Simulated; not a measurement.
The numbers below are computed, except where a source is named.
Problem. Coulomb parameter of the 3d shell of the titanium ion Ti2+ in the model configuration [Ar] 3d0.5 4p1.5, as a second difference U = [E(n + 0.25) + E(n - 0.25) - 2 E(n)] / (0.25)^2 with all orbitals relaxed. "Bare": the charge of the atom changes with n. "Screened": the 4p shell takes up the change at fixed total charge, which measures U(3d,3d) + U(4p,4p) - 2 U(3d,4p). Code: a radial shooting solver on a logarithmic mesh with Libxc functionals. Model: scalar-relativistic Kohn-Sham, r2SCAN, spin-unpolarised, spherical densities, finite nucleus; meta-GGA in the generalised Kohn-Sham scheme; Fermi nuclear charge, rms radius 3.5921 fm. Estimate both.

Solution. U(bare) = 15.316 eV, U(screened by 4p) = 4.588 eV, against the Slater integral F0(3d,3d) = 20.060 eV with frozen orbitals.

Run times: 5 timed runs behind this took 0.07 to 0.08 s of wall time each (median 0.07 s), on one thread (processor not recorded).
